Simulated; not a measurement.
Reactions of C4H6O2 (`C#COC(C)O`).

Calculated with an electronic-structure code (gas phase, PBE0-D4/def2-TZVP geometries, no zero-point term in ΔE). CCSD(T)/CBS is the MP2 limit (def2-TZVPP, def2-QZVPP) plus CCSD(T) − MP2 in def2-TZVPP, frozen cores. This one scheme is used for every species. Functionals use def2-TZVPP. For Ge outer-core shells are correlated without core-valence functions, which leaves a few kJ/mol of doubt a bond. Scalar relativity is left out up to krypton. One conformer a species, not always the lowest.

| reaction | CCSD(T)/CBS(def2) (kJ/mol) |
| --- | --- |
| `C#COC(C)O` + `C[CH2][AlH2]` → `C#[C][AlH][CH2]C` + `CC(O)O` | -167 |
| `C#COC(C)O` + `O[SiH3]` → `CC(O)O[SiH3]` + `C#CO` | 14 |
| `C#COC(C)O` + `[OH][GeH2][SiH3]` → `C#C[O][GeH2][SiH3]` + `CC(O)O` | -19 |
| `C#COC(C)O` + H₂O → `CC(O)O` + `C#CO` | ? |

Question: Fill in the missing values. (Best estimate.)

Answer: the program gave: `C#COC(C)O` + H₂O → `CC(O)O` + `C#CO`: +9.5 kJ/mol.

Largest T1 diagnostic: 0.013, for `C#C[O][GeH2][SiH3]`.

Wall times of runs on species here: CCSD(T)/def2-TZVPP single point (10 runs), 0.3 s to 5.3 min each. They ran on 2 to 4 threads of Arm Neoverse V1 or Arm Neoverse V2 (where recorded). Some shared hosts; development build.
